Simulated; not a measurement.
Input:
A basis named .json is the Basis Set Exchange file of that set.

Input:
```yaml
crystal:
  periodic: [false, false, false]
  atoms:
    - {symbol: Sb, position_ang: [-0.01789393, -0.02052109, 0.03712467]}
    - {symbol: H, position_ang: [-0.47119233, 1.33856049, -0.94307278]}
    - {symbol: H, position_ang: [1.38378293, -0.29198507, -0.95028532]}
basis:
  gaussian:
    orbitals: def2-TZVPP
    fitting: {mean_field: def2-universal-jkfit, correlation: def2-TZVPP-RIFIT.json}
total_charge: -1
magnetization: {spin_polarized: false}
correlation: {method: mp2, electrons: outside_noble_gas}
```

**Question.** Which total energy does the run end on?

**Answer.** -240.55409 Eh (RI-MP2/def2-TZVPP). The basis has 78 functions.

Whether it binds its extra electron was not tested at this geometry.
